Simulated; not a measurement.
Results of a calculation; reference values are marked as such.
Co2+, configuration [Ar] 3d7.

Code: a radial shooting solver on a logarithmic mesh with Libxc functionals. Model: non-relativistic Kohn-Sham, LDA (Slater exchange, Perdew-Wang correlation), spin-polarised, spherical densities, point nucleus; open shells are filled with parallel spins first.

Energy parts (eV):
part                      energy
total                 -37530.098
kinetic                37487.472
electron-nucleus      -89037.483
Hartree                15547.523
exchange-correlation   -1527.609

Orbitals (lengths in bohr, moments of r in powers of bohr; <r^-3> diverges for s and p1/2; r(90%) holds 90 % of the orbital's charge):
| orbital | occ. | eigenvalue (eV) | r(90%) | <r^-3> |
|---|---|---|---|---|
| 1s up | 1 | -7518.806 | 0.102 | - |
| 1s down | 1 | -7518.790 | 0.102 | - |
| 2s up | 1 | -900.3228 | 0.401 | - |
| 2s down | 1 | -898.6204 | 0.401 | - |
| 2p up | 3 | -785.1273 | 0.371 | 526.5 |
| 2p down | 3 | -783.8334 | 0.370 | 527.7 |
| 3s up | 1 | -119.7106 | 1.18 | - |
| 3s down | 1 | -116.4870 | 1.18 | - |
| 3p up | 3 | -85.3105 | 1.27 | 66.65 |
| 3p down | 3 | -82.1583 | 1.27 | 65.83 |
| 3d up | 5 | -28.7564 | 1.73 | 6.220 |
| 3d down | 2 | -25.8813 | 1.81 | 5.974 |
| 4s up | 0 | -21.1632 | 3.52 | - |
| 4s down | 0 | -20.2663 | 3.61 | - |
| 4p up | 0 | -14.8603 | 4.22 | 5.449 |
| 4p down | 0 | -14.2369 | 4.35 | 4.978 |

The highest occupied level is 3d down at -25.881 eV. For comparison, the ionisation energy in NIST's Atomic Spectra Database is 33.5 eV (semi-empirical). In exact Kohn-Sham theory the highest level is minus the ionisation energy, but local and semilocal functionals leave it too shallow, through self-interaction and a potential that decays too fast; potentials with the right tail come closer. The electron density at the nucleus is 1.331e+04 e/bohr^3.

The run behind this took 0.1 s (wall time) on one thread (processor not recorded).
